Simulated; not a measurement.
Values are calculated unless marked as measured or tabulated.
Task: The lawrencium ion Lr3+, [Rn] 5f14. Code: a radial shooting solver on a logarithmic mesh with Libxc functionals. Model: non-relativistic Kohn-Sham, PBE, spin-polarised, spherical densities, point nucleus. Every spin shell is full or empty, so the densities are truly spherical. Functionals are evaluated on that one density, not self-consistently. Rank these exchange functionals by their error against the exact value of the orbitals, and give that value: LDA, B88, PBE, PBEsol, PW91, PW86, G96, EV93, TPSS, Tao-Mo.

Result: Exact: -519.344 hartree. From best to worst, with 100 (|E| - |E exact|)/|E exact| (equal figures are ties): PW91 +0.06, B88 +0.08, PBE -0.31, PW86 -0.45, TPSS -0.46, G96 +0.50, EV93 -0.55, Tao-Mo -0.80, PBEsol -1.59, LDA -3.36.

Time and hardware: the calculation behind this took 0.34 s of wall time on one thread (processor not recorded).
